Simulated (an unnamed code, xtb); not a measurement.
One start relaxed at several levels (xtb for GFN2-xTB, else the unnamed code in def2-TZVP; the unnamed code runs restricted): SeCl4, start shape: trigonal monopyramidal.

```xyz
5

Se    -0.1400    -0.2967    -0.3123
Cl     0.5599     1.1868     1.2492
Cl    -0.2595     1.3694    -1.8416
Cl    -1.9426    -0.7919     0.9661
Cl     1.7822    -1.4677    -0.0613
```
Charge 0, spin multiplicity 1.

The start has about C3v symmetry, which a relaxation tends to keep; saddle points are then followed down their imaginary modes, and whether a run stops on one can hang on numerical noise. Bonds are judged by distance (1.2 times the sum of covalent radii, 1.32 for bridging hydrogen, 1.5 where pieces are held stiffly; atoms across a flat four-ring of two O, N, S or halogen bridges, and doubly bridged s-block atoms, are not joined).

```
level                                                          first stationary point  lowering from it (kcal/mol)                     final structure  point group  Cl–Se bonds (Å)  lowest mode (cm⁻¹)  rough cost (core-s, shared machine)
-----------  ------------------------------------------------------------------------  ---------------------------  ----------------------------------  -----------  ---------------  ------------------  -----------------------------------
GFN2-xTB                                                                      minimum                          0.0  same bonds, trigonal monopyramidal          C3v   2.150 to 2.281                  34                                    -
PBE0-D3(BJ)  saddle of order 1 or more (40i, 39i cm⁻¹; values under 40i may be noise)                          7.9                                   ?            ?                ?                  92                                  400
```

Q: Estimate the withheld PBE0-D3(BJ) entries.

A: 
- PBE0-D3(BJ), final structure: same bonds, four-coordinate with largest angles of 176° and 102°
- PBE0-D3(BJ), point group: C2v
- PBE0-D3(BJ), Cl–Se bonds (Å): 2.138 to 2.321

GFN2-xTB: Another start of this set ends 5.90 kcal/mol lower at this level (four-coordinate with largest angles of 178° and 105°; that end against this one: Cl–Se 2.12/2.33 against 2.15/2.28 Å; sorted bond angles differing by up to 58°; C2v).
